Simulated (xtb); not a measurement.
Intended: C₂H₄I (SMILES C[CH]I), doublet, geometry from GFN2-xTB, GFN2-xTB with ALPB(water) (xtb).

The xtb input:
```
$ xtb mol.xyz --gfn 2 --chrg 0 --uhf 1 --alpb water --json

# file mol.xyz
7

C    -2.39436090    0.28055530    0.61829403
C    -1.04485938    0.87230868    0.61252828
I     0.56267562   -0.17454912   -0.18614563
H    -3.01766262    0.80257773    1.34477534
H    -2.54246408    0.30763367    0.32534376
H    -2.36273521   -0.77884958    0.86895176
H    -0.91805049    1.93937464    0.62526422
```

Output, abridged:

```
   ID    Z sym.   atoms
    1    6 C      1, 2
    2   53 I      3
    3    1 H      4-7

           -------------------------------------------------
          |                Calculation Setup                |
           -------------------------------------------------

           -------------------------------------------------
          |                 G F N 2 - x T B                 |
           -------------------------------------------------

      * Solvation model:               ALPB
        Solvent                        water
        Parameter file                 internal GFN2-xTB/ALPB
        Dielectric constant                8.0200E+01
        Reference state                gsolv [1 M gas/solution]
        Free energy shift                  1.0808E-03 Eh       6.7819E-01 kcal/mol
        Temperature                        2.9815E+02 K
        Density                            1.0000E+00 kg/L
        Solvent mass                       1.8000E+01 g/mol
        Interaction kernel             P16
        Born radius scaling (c1)           1.4744E+00
        Born radii integrator          GBOBC
        Born offset                        0.0000E+00 a0       0.0000E+00 AA
        H-bond correction              true
        Ion screening                  false
        Surface tension                    1.0000E-05 Eh       1.5569E+01 dyn/cm
        Grid points                               230 per atom

          ...................................................
          :                      SETUP                      :
          :.................................................:
          :  # basis functions                  22          :
          :  # atomic orbitals                  21          :
          :  # shells                           11          :
          :  # electrons                        19          :
          :  max. iterations                   250          :
          :  Hamiltonian                  GFN2-xTB          :
          :  restarted?                      false          :
          :  GBSA solvation                   true          :
          :  PC potential                    false          :
          :  electronic temp.          300.0000000     K    :
          :  accuracy                    1.0000000          :
          :  -> integral cutoff          0.2500000E+02      :
          :  -> integral neglect         0.1000000E-07      :
          :  -> SCF convergence          0.1000000E-05 Eh   :
[...]
         :: total energy              -6.735711437039 Eh    ::
[...]
                  HL-Gap            0.1092003 Eh            2.9715 eV
             Fermi-level           -0.3042170 Eh           -8.2782 eV

     #   Z          covCN         q      C6AA      α(0)
     1   6 C        3.851    -0.270    25.950     7.245
     2   6 C        2.929    -0.035    28.874     8.812
     3  53 I        1.059    -0.174   384.902    33.867
     4   1 H        0.924     0.101     1.773     2.082
     5   1 H        0.995     0.241     0.909     1.490
     6   1 H        0.925     0.096     1.826     2.113
     7   1 H        0.932     0.041     2.432     2.439

 Mol. C6AA /au·bohr⁶  :       1239.827836
 Mol. C8AA /au·bohr⁸  :      68618.808987
 Mol. α(0) /au        :         58.049430

Wiberg/Mayer (AO) data.
largest (>0.10) Wiberg bond orders for each atom

 ---------------------------------------------------------------------------
     #   Z sym  total        # sym  WBO       # sym  WBO       # sym  WBO
 ---------------------------------------------------------------------------
     1   6 C    3.887 --     2 C    1.157     6 H    0.929     4 H    0.920
                             5 H    0.846
     2   6 C    3.380 --     3 I    1.168     1 C    1.157     7 H    0.973
     3  53 I    1.244 --     2 C    1.168
     4   1 H    0.989 --     1 C    0.920
     5   1 H    0.941 --     1 C    0.846
     6   1 H    0.990 --     1 C    0.929
     7   1 H    0.998 --     2 C    0.973
 ---------------------------------------------------------------------------

Topologies differ in total number of bonds
Writing topology from bond orders to xtbtopo.mol

molecular dipole:
                 x           y           z       tot (Debye)
 q only:       -1.127       0.160       0.316
   full:       -1.243       0.370       0.387       3.440
molecular quadrupole (traceless):
                xx          xy          yy          xz          yz          zz
 q only:        4.270      -0.540      -1.940      -2.087       0.254      -2.331
  q+dip:        3.112       0.151      -0.385      -2.322      -0.011      -2.727
   full:        3.727      -0.571      -1.043      -2.570       0.240      -2.684

           -------------------------------------------------
          | TOTAL ENERGY               -6.735711437039 Eh   |
          | GRADIENT NORM              16.899345896660 Eh/α |
          | HOMO-LUMO GAP               2.971492018693 eV   |
           -------------------------------------------------

normal termination of xtb
```

Task: What went wrong, and how is it mended?

Result: Atom 5 was placed far too close to atom 1. The run ends without an error, but with the wrong result: -6.73571 Eh against -10.05441 Eh for the correct input (3.32 Eh). Signs: gap 2.97 eV in place of 3.25 eV; gradient norm 16.899 Eh/bohr in place of 0.006 Eh/bohr. Mend: move it back to a bonding distance.
```diff
-H    -2.54246408    0.30763367    0.32534376
+H     -2.88803816     0.37081655    -0.35820688
```
